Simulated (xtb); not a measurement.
H₄Cl₂Ga₂, charge +1, quartet, at a GFN2-xTB geometry of the parent state (such geometries of metal compounds can be far from the true shape) (a state made from the parent by changing its charge; the spin is typed, not shown lowest).

Here is a job for xtb.
```
$ xtb mol.xyz --gfn 2 --chrg 1 --uhf 3 --json

# file mol.xyz
8

Ga     1.62823657    -0.00036329    -0.00619101
Ga    -1.62823657     0.00036329     0.00619101
Cl     0.00032830     1.60113949    -0.00761274
H      2.36593194     0.00596088     1.35574437
H      2.35555095    -0.00701433    -1.37369677
Cl    -0.00032830    -1.60113949     0.00761274
H     -2.35555095     0.00701433     1.37369677
H     -2.36593194    -0.00596088    -1.35574437
```

Question: Give the total energy at the level GFN2-xTB in xtb 6.7.1.

Answer: -350.1938 eV

Question: Estimate the partial charges in atom order that GFN2-xTB returns for this input.

Answer: Ga1 0.08, Ga2 0.08, Cl3 0.06, H4 0.18, H5 0.18, Cl6 0.06, H7 0.18, H8 0.18
